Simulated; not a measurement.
Results of a calculation; reference values are marked as such.
Cf LXIII, 36 electrons, occupied as [Kr]. Code: a radial shooting solver on a logarithmic mesh with Libxc functionals. Model: scalar-relativistic Kohn-Sham, Slater X-alpha with alpha = 0.729, spin-unpolarised, spherical densities, finite nucleus; Fermi nuclear charge, rms radius 5.84 fm (estimated from 0.836 A^(1/3) + 0.57 fm). Some entries of the table are withheld. Estimate them.

| orbital | occ. | eigenvalue (eV) | <r> (bohr) |
|---|---|---|---|
| 1s | 2 | -139242.4 | 0.01240 |
| 2s | 2 | (1) | 0.05194 |
| 2p | 6 | -24829.50 | 0.04926 |
| 3s | 2 | (2) | 0.1325 |
| 3p | 6 | (3) | 0.1373 |
| 3d | 10 | (4) | 0.1247 |
| 4s | 2 | -4915.639 | (5) |
| 4p | 6 | -4414.761 | (6) |

Answer. 
(1) 2s eigenvalue (eV): -29717.86
(2) 3s eigenvalue (eV): -10274.14
(3) 3p eigenvalue (eV): -8921.007
(4) 3d eigenvalue (eV): -7898.854
(5) 4s <r> (bohr): 0.2641
(6) 4p <r> (bohr): 0.2783

Time and hardware: the calculation behind this needed 0.1 s (wall time) on one thread (processor not recorded).
